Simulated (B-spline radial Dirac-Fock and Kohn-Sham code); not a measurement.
**Levels of muonic ²⁸⁵Cn**

Nucleus: ²⁸⁵Cn, uniformly charged sphere, rms radius 6.0716 fm (empirical formula).

Level of theory: the Dirac equation of a negative muon with reduced mass in the field of a spherical finite nucleus, with the Uehling potential to all orders; nuclear polarisation, deformation, hyperfine structure, self-energy, higher-order vacuum polarisation, relativistic recoil and electron screening are left out; a radial finite-basis atomic code. For strongly deformed nuclei the low levels mix with nuclear rotations, which this model lacks.

| level | binding (keV) | point nucleus, no QED (keV) | vacuum polarisation (keV) | ⟨r⟩ (fm) |
| --- | --- | --- | --- | --- |
| 1s1/2 | 15650 | 44760 | 92.689 | 7.5 |
| 2s1/2 | 5969 | 11860 | 32.829 | 19.8 |
| 2p1/2 | 8478 | 11860 | 57.274 | 12.2 |
| 2p3/2 | 8146 | 9221 | 53.564 | 12.8 |
| 3s1/2 | 3053 | 4945 | 14.027 | 39.1 |
| 3p1/2 | 3849 | 4945 | 20.514 | 29.1 |
| 3p3/2 | 3767 | 4160 | 19.774 | 29.8 |
| 3d3/2 | 4133 | 4160 | 24.244 | 22.3 |
| 3d5/2 | 3997 | 3995 | 22.086 | 23.4 |
| 4d3/2 | 2312 | 2331 | 10.701 | 45.2 |
| 4d5/2 | 2259 | 2261 | 9.961 | 46.5 |
| 4f5/2 | 2269 | 2261 | 9.162 | 39.3 |
| 4f7/2 | 2237 | 2228 | 8.707 | 40.2 |
| 5f5/2 | 1452 | 1447 | 4.738 | 69.3 |
| 5f7/2 | 1435 | 1430 | 4.519 | 70.3 |
| 5g7/2 | 1434 | 1430 | 4.013 | 61.2 |
| 5g9/2 | 1424 | 1421 | 3.908 | 61.9 |
| 6g7/2 | 996.1 | 993.8 | 2.271 | 98.2 |
| 6g9/2 | 990.4 | 988.2 | 2.213 | 99.0 |
| 6h9/2 | 990.1 | 988.2 | 1.945 | 87.6 |
| 6h11/2 | 986.4 | 984.5 | 1.914 | 88.2 |

Question: By how much does the finite nuclear size lower the 1s binding energy?

Answer: By 29200 keV, 65.24 % of the point-nucleus value (point value plus vacuum polarisation less the binding energy). The 1s orbit has ⟨r⟩ = 7.5 fm.

Values without a named source are computed, but for edge energies of neutral atoms, which are taken from tables.
